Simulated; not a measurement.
Consider the ligand exchange at the Si–N bond: `[AlH2][N]([SiH3])[SiH3]` + `NC(O)=S` → `OC(=S)N[SiH3]` + `[AlH2][NH][SiH3]`.

Computed with an electronic-structure code on PBE0-D4/def2-TZVP structures; ΔE is electronic, products minus reactants. CBS: MP2 limit from def2 TZ/QZ plus the TZ coupled-cluster correction, frozen cores. Functionals use def2-TZVPP. B3LYP here is the variant with VWN-RPA as its local correlation; programs differ in this. Each species was taken in one conformer, which may not be the lowest.

Is it downhill or uphill in electronic energy at CCSD(T)/CBS, and by how much? (Estimate.)

Computed: Nearly level: ΔE = -2.4 kJ/mol.

What do these levels give: PBE-D4, PBE0-D4, ωB97X-V, ωB97M-V, B2PLYP, r2SCAN, B3LYP, MP2/def2-TZVPP, SCS-MP2/def2-TZVPP, CCSD(T)/def2-TZVPP, MP2/def2-QZVPP, SCS-MP2/def2-QZVPP? (Estimate.)

Computed: PBE-D4 -1.4, PBE0-D4 0.4, ωB97X-V -1.1, ωB97M-V -1.2, B2PLYP -3.8, r2SCAN -1.0, B3LYP -4.4, MP2/def2-TZVPP -3.2, SCS-MP2/def2-TZVPP -3.4, CCSD(T)/def2-TZVPP -2.9, MP2/def2-QZVPP -2.7, SCS-MP2/def2-QZVPP -2.9 kJ/mol.

Largest T1 diagnostic among the species: 0.016.

The D4 term adds +3.0 kJ/mol with B3LYP and +1.7 kJ/mol with PBE0; it sums over pairs of atoms, weighted by their polarisabilities, and B3LYP, whose exchange is more repulsive, gets the larger term.

Wall-clock times of runs on species here (7 to 12 atoms): PBE-D4/def2-TZVPP single point (4 runs), 1.7 to 2.7 s each; B97M-V/def2-TZVPP single point (3 runs), 4.3 to 8.5 s each; MP2/def2-QZVPP single point (4 runs), 14 to 20 s each; PBE0-D4/def2-TZVP vibrational analysis (3 runs), 78 to 92 s each. They ran on 2 to 4 threads of Arm Neoverse V1 or Intel Xeon 6975P-C. The hosts were shared, and the program was a development build.
